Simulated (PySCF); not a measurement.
A side-by-side comparison of computed properties.

First species: C6H8GeOSi.
Bonds: Ge1–C2, C2–C3 (triple), C3–Si4, Si4–C5, C5–C6 (aromatic), C6–C7 (aromatic), C7–C8 (aromatic), C8–O9 (aromatic), C5–O9 (aromatic). Hydrogens: H10, H11, H12 on Ge1; H13, H14 on Si4; H15 on C6; H16 on C7; H17 on C8.

Second species: Pd(AsH3)3(CO), CH9As3OPd (singlet state).
SMILES: `[O+]#[C-]->[Pd](<-[AsH3])(<-[AsH3])<-[AsH3]`

Levels: CAM-B3LYP/def2-SVPD for dipole moment, HOMO energy, LUMO energy, HOMO–LUMO gap and static isotropic polarisability; TDDFT CAM-B3LYP/def2-SVPD for lowest singlet excitation; TDA CAM-B3LYP/def2-SVPD for lowest triplet excitation (Tamm–Dancoff); ΔSCF CAM-B3LYP/def2-SVPD for vertical ionisation energy; PBE0-D3(BJ)/def2-SVP for rotational constant A and rotational constant C. Geometries: PBE0-D3(BJ)/def2-SVP. All species are isolated and taken at one optimised geometry (atoms past krypton carry core potentials, spin–orbit coupling is left out); the electronic structure was computed with PySCF and density fitting.

The conformers computed, where there is a choice (atom-mapped SMILES and torsion angles):
- `[GeH3:1][C:2]#[C:3][SiH2:4][c:5]1[cH:6][cH:7][cH:8][o:9]1`: C3–Si4–C5–C6 3°

| property | column X | column Y |
| --- | --- | --- |
| dipole moment | 2.93 D | 1.34 D |
| HOMO energy | -7.26 eV | -8.06 eV |
| LUMO energy | 0.49 eV | 0.43 eV |
| HOMO–LUMO gap | 7.75 eV | 8.49 eV |
| lowest singlet excitation | 4.44 eV | 5.62 eV |
| lowest triplet excitation (Tamm–Dancoff) | 4.08 eV | 3.83 eV |
| static isotropic polarisability | 157.9 au | 129.4 au |
| vertical ionisation energy | 7.50 eV | 8.71 eV |
| rotational constant A | 0.510 GHz | 2.623 GHz |
| rotational constant C | 0.416 GHz | 0.266 GHz |

Q: Which column belongs to which species?

A: Column X is the second species and column Y the first. The first has 17 atoms and 98 electrons, the second 15 and 168.

Q: How does each property change from the first species to the second?

A: dipole moment +1.59 D; HOMO energy +0.80 eV; LUMO energy +0.06 eV; HOMO–LUMO gap -0.74 eV; lowest singlet excitation -1.18 eV; lowest triplet excitation (Tamm–Dancoff) +0.25 eV; static isotropic polarisability +28.5 au; vertical ionisation energy -1.21 eV; rotational constant A -2.113 GHz; rotational constant C +0.150 GHz.

On the first: In wavenumbers S1 is 45400 cm⁻¹ (1 eV = 8065.54 cm⁻¹). The polarisability is 19.18 Å³ as a volume (1 au = 0.148185 Å³), or 1.32 au for each of the 98 electrons. Relativistic effects, spin–orbit coupling among them, are left out although an element past zinc is present.

On the second: The principal polarisabilities are 156.8, 158.0 and 158.9 au; their mean is the isotropic value. The dipole matches unit charges of opposite sign 0.61 Å apart (1 e·Å = 4.8032 D). Atoms past krypton carry effective core potentials; spin–orbit coupling is left out.

Wall-clock times with 15 to 17 atoms in the input: PBE0-D3(BJ)/def2-SVP geometry optimisation (2 runs), 2.8 to 10 min each; TDDFT CAM-B3LYP/def2-SVPD (2 runs), 2.9 to 10 min each. They ran on one thread of Arm Neoverse V1. This isn't a like-for-like benchmark. The hosts were shared with other jobs, which can slow a run.
